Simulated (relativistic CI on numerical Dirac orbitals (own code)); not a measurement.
U⁵⁺: 4f photoemission

Computed with this model: Dirac-Coulomb-Breit CI, separate exchange-only KLI orbitals for each configuration, a model potential for QED, valence Slater integrals scaled by 0.8, multiplet model of photoemission in the sudden approximation; configurations [Rn] 5f → [Xe] 4f13 5d10 5f 6s2 6p6; 80 K; Lorentzian 0.5 eV and Gaussian 0.6 eV FWHM. Energies are those of the free ion, without screening or charge transfer. The energies are binding energies and can lie tens of eV above those of solids. S is read from ⟨S²⟩ = S(S + 1).

Computed curve for free ion, scaled to 100 at the maximum (points under 2 are left out and the grid is thinned):

Energy (eV), Intensity and a bar:
```
    443.8        2.1 
    444.0        2.5 
    444.2        3.0 
    444.5        4.1 #
    444.7        5.4 #
    444.9        7.5 ##
    445.1       11.0 ###
    445.4       19.2 #####
    445.6       25.9 #######
    445.8       35.2 ##########
    446.0       50.7 ###############
    446.3       79.0 ########################
    446.5       88.0 ##########################
    446.7       90.1 ###########################
    446.9       94.3 ############################
    447.2       99.7 ##############################
    447.4       87.3 ##########################
    447.6       63.0 ###################
    447.8       39.9 ############
    448.1       20.3 ######
    448.3       14.1 ####
    448.5       10.2 ###
    448.7        7.4 ##
    448.9        5.5 #
    449.2        3.9 #
    449.4        3.2 
    449.6        2.7 
    449.8        2.4 
    450.1        2.0 
    450.9        2.1 
    451.1        2.3 
    451.3        2.2 
    454.8        2.1 
    455.0        2.5 
    455.2        3.0 
    455.4        3.7 #
    455.7        5.6 #
    455.9        7.9 ##
    456.1       12.3 ###
    456.3       20.0 ######
    456.5       31.4 #########
    456.8       50.2 ###############
    457.0       56.2 #################
    457.2       56.2 #################
    457.4       58.3 #################
    457.7       72.7 ######################
    457.9       76.9 #######################
    458.1       67.1 ####################
    458.3       48.0 ##############
    458.6       23.0 ######
    458.8       14.0 ####
    459.0        9.3 ##
    459.2        6.6 #
    459.5        4.3 #
    459.7        3.3 
    459.9        2.7 
    460.1        2.2 
    469.2        2.3 
    469.4        2.6 
    469.6        2.2
```

The ground state has S = 0.50, and the centroid lies at 451.49 eV.
